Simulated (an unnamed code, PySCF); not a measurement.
Here is a job for PySCF.
```python
from pyscf import gto, scf, dft

mol = gto.M(
    atom='''
C    -0.00000000   -0.00000000   -0.17146200
H     0.00000000    0.00000000    1.02877202
''',
    basis='def2-tzvp',
    charge=1,
    verbose=4,
)

mf = dft.RKS(mol)
mf.xc = 'pbe0'
mf.grids.atom_grid = (99, 590)
mf.grids.prune = None
mf.kernel()
```

**Question.** Write the same job for the unnamed code.

**Answer.** Several could match; the one computed here: 
Unnamed-code input:
```yaml
crystal:
  periodic: [false, false, false]
  atoms:
    - {symbol: C, position_ang: [-0.00000000, -0.00000000, -0.17146200]}
    - {symbol: H, position_ang: [0.00000000, 0.00000000, 1.02877202]}
basis:
  gaussian:
    orbitals: def2-TZVP
hamiltonian:
  xc: pbe0
total_charge: 1
accuracy: high
```

Both were run: PySCF gave -38.032741 Eh and the unnamed code -38.032741 Eh, 0.000 mEh apart.
